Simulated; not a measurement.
Species: Mc. Configuration: [Rn] 5f14 6d10 7s2 7p3 (a chosen configuration; the ground configuration is not known). Calculated with a radial shooting solver on a logarithmic mesh with Libxc functionals: scalar-relativistic Kohn-Sham, LDA (Slater exchange, Perdew-Wang correlation), spin-polarised, spherical densities, finite nucleus; open shells are filled with parallel spins first (spin-orbit coupling, left out, can overturn this in heavy ions); Fermi nuclear charge, rms radius 6.1 fm (estimated from 0.836 A^(1/3) + 0.57 fm).

Local quantities along the radius. ELF = 1/(1 + alpha^2) is the electron localisation function; alpha = (tau - tau_W)/tau_unif compares the Pauli kinetic energy density with that of the uniform gas (summed over spins); r v_xc is r times the local exchange-correlation potential of spin up (hartree bohr); -r V(r) is the screened charge that the Kohn-Sham potential of spin up presents (atomic units); s = |grad rho|/(2 (3 pi^2)^(1/3) rho^(4/3)) is the reduced gradient. tau is taken from the large components.

r (bohr),ELF,alpha,r v_xc,-r V(r),s
0.0006014,1.000,0.01140,-0.1315,114.4,1.194
0.0008349,1.000,0.01488,-0.1632,114.2,1.036
0.00115,1.000,0.02014,-0.1998,113.9,0.9186
0.001583,0.999,0.02875,-0.2420,113.5,0.8346
0.00218,0.998,0.04396,-0.2889,112.9,0.7825
0.003027,0.994,0.07455,-0.3399,112.1,0.7612
0.004168,0.981,0.1396,-0.3887,111.1,0.7703
0.00574,0.920,0.2951,-0.4317,109.7,0.7996
0.007969,0.683,0.6812,-0.4675,107.9,0.8039
0.01097,0.379,1.281,-0.5053,105.7,0.6645
0.01511,0.374,1.293,-0.5773,102.8,0.3905
0.02081,0.631,0.7655,-0.6959,99.08,0.2880
0.02889,0.757,0.5663,-0.8167,94.38,0.3793
0.03979,0.570,0.8689,-0.8774,88.78,0.4821
0.05479,0.349,1.366,-0.9379,82.08,0.3146
0.07606,0.617,0.7886,-1.117,74.06,0.2067
0.1047,0.632,0.7624,-1.228,65.24,0.3806
0.1442,0.342,1.387,-1.245,55.71,0.2855
0.1986,0.649,0.7357,-1.450,45.83,0.2045
0.2758,0.557,0.8923,-1.443,36.08,0.4811
0.3798,0.344,1.382,-1.361,27.32,0.2552
0.523,0.649,0.7348,-1.521,19.38,0.3011
0.726,0.462,1.079,-1.438,12.75,0.4688
0.9998,0.508,0.9847,-1.352,8.017,0.4441
1.377,0.553,0.8999,-1.264,4.764,0.5707
1.896,0.472,1.057,-1.138,2.769,0.7597
2.632,0.513,0.9743,-1.023,1.659,0.9669
3.625,0.616,0.7892,-0.8839,1.076,1.308
4.992,0.465,1.073,-0.6697,0.7055,2.360
6.929,0.094,3.107,-0.3979,0.4010,5.893
9.543,0.003,18.72,-0.1740,0.1741,19.91

On this mesh the ELF has minima near r = 0.013, 0.055, 0.14, 0.32, 0.85, 2.2 bohr, which separate the shells, and maxima near 0.029 (0.76), 0.089 (0.69), 0.23 (0.69), 0.52 (0.65), 1.2 (0.56), 3.6 (0.62).

Time and hardware: the run behind this needed 0.36 s on one thread of Arm Neoverse V2. The host was shared with other jobs.
